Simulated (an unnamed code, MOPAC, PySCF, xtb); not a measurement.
Torsion H5–B1–C2–C3 in C3H9B (SMILES BC(C)C); at each angle all else is relaxed with GFN2-xTB, and the levels are single points there.
Geometry at 30° (charge 0, multiplicity 1):
```
atom    x (Å)    y (Å)    z (Å)
----  -------  -------  -------
B     -0.3357   1.5794   0.2181
C      0.0961   0.0715   0.3456
C      0.1647  -0.6972  -0.9802
C      1.3761  -0.1761   1.1529
H     -1.0498   1.9117  -0.6457
H      0.0039   2.3609   1.0183
H     -0.7344  -0.3694   0.9234
H      0.3464  -1.7570  -0.8061
H      0.9756  -0.3121  -1.5951
H     -0.7636  -0.5938  -1.5364
H      2.2373   0.2276   0.6243
H      1.5414  -1.2422   1.3035
H      1.3184   0.3038   2.1267
```

On the grid 0° to 330°, 120° is the highest and 30° the lowest point at MP2/CBS(cc-pVTZ, cc-pVQZ) + ΔCCSD(T)/cc-pVDZ.

Correlated levels freeze the cores. CBS: X⁻³ extrapolation of the correlation energy, Hartree–Fock from the larger set. The state reached by AM1 isn't checked.

Programs: unnamed code (Gaussian orbitals); MOPAC for AM1 (differences of heats of formation); PySCF for M06-2X, the dispersion terms; xtb for the GFN methods. Values without a source in brackets are computed.

```csv
level,energy at 120° less that at 30° (meV)
GFN-FF,8.4
AM1,58.0
GFN1-xTB,28.5
GFN2-xTB,41.1
r2SCAN-D4/def2-TZVPP,32.4
M06-2X/def2-TZVPP,30.6
MP2/cc-pVTZ,22.0
SCS-MP2/cc-pVTZ,23.8
"MP2/CBS(cc-pVTZ, cc-pVQZ) + ΔCCSD(T)/cc-pVDZ",(withheld)
```

Q: What belongs in the gaps?

A: 
- MP2/CBS(cc-pVTZ, cc-pVQZ) + ΔCCSD(T)/cc-pVDZ, energy at 120° less that at 30° (meV): 29.3

The unnamed code is a quantum-chemistry and plane-wave program.
